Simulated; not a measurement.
Consider the formal exchange of groups at the Al–C bond: `[F][AlH][CH2]S` + `CBC=O` → `C[BH][AlH][F]` + `O=CCS`.

Gas-phase electronic energies from the program, PBE0-D4/def2-TZVP geometries. CCSD(T)/CBS adds triple-zeta CCSD(T) − MP2 to the extrapolated MP2 energy (def2 sets, frozen cores). Functionals use def2-TZVPP. HSE06 is defined as in plane-wave codes. Each species was taken in one conformer, which may not be the lowest.

```
             level  ΔE (kJ/mol)  difference from CCSD(T)/CBS
         r2SCAN-D4         38.3                         -0.1
        r2SCANh-D4         38.0                         -0.4
        r2SCAN0-D4         37.5                         -0.9
          BHLYP-D4         40.5                          2.1
           ωB97X-V         35.5                         -2.9
           ωB97M-V         41.2                          2.8
            revPBE         34.4                         -4.0
              BLYP         40.6                          2.2
            r2SCAN         38.3                         -0.1
           r2SCANh         37.9                         -0.5
             HSE06         31.9                         -6.5
           LC-ωPBE         35.2                         -3.2
RPA@PBE/def2-TZVPP         36.2                         -2.2
       HF/def2-SVP         36.3                         -2.1
SCS-MP2/def2-TZVPP         41.0                          2.6
   CCSD/def2-TZVPP         37.5                         -0.9
       CCSD(T)/CBS         38.4                            0
```

Q: What do rigid-rotor, harmonic-oscillator terms from PBE0-D4/def2-TZVP frequencies (298.15 K, 1 bar) make of the CCSD(T)/CBS value? (Best estimate.)

A: the program gave: ΔZPE = +4.0 kJ/mol, ΔH = +41.0 kJ/mol, ΔS = -14 J/(mol·K), ΔG = +45.3 kJ/mol. Modes under 50 cm⁻¹ make the entropy rough.

Largest T1 diagnostic among the species: 0.016.

Leaving LDA and LC-ωPBE aside and taking each functional with its dispersion term where it has one, the values, not all of them listed here, spread over 9.7 kJ/mol, from PBE-D4 to ωB97M-V. LDA lies −8.4 kJ/mol from PBE without D4. At CCSD(T), def2-SVP lies −10.5 kJ/mol from the extrapolated value and def2-TZVPP −1.7 kJ/mol.

CCSD(T)/CBS has its own doubt, a few kJ/mol and more with outer-core shells, so smaller differences from it don't rank the levels.

Wall times of runs on species here (8 to 9 atoms): CCSD(T)/def2-SVP single point (4 runs), 1.4 to 11 s each; PBE0-D4/def2-TZVPP single point (4 runs), 1.5 to 7 s each; r2SCAN-D4/def2-TZVPP single point (4 runs), 2.3 to 10 s each; wB97X-V/def2-TZVPP single point (4 runs), 3.7 to 22 s each; wB97M-V/def2-TZVPP single point (4 runs), 6 to 29 s each; PBE0-D4/def2-TZVP vibrational analysis (4 runs), 55 s to 5.1 min each. They ran on 2 threads of various AMD EPYC, Arm Neoverse and Intel Xeon processors. The hosts were shared, so the times are rough. The program was a development build.
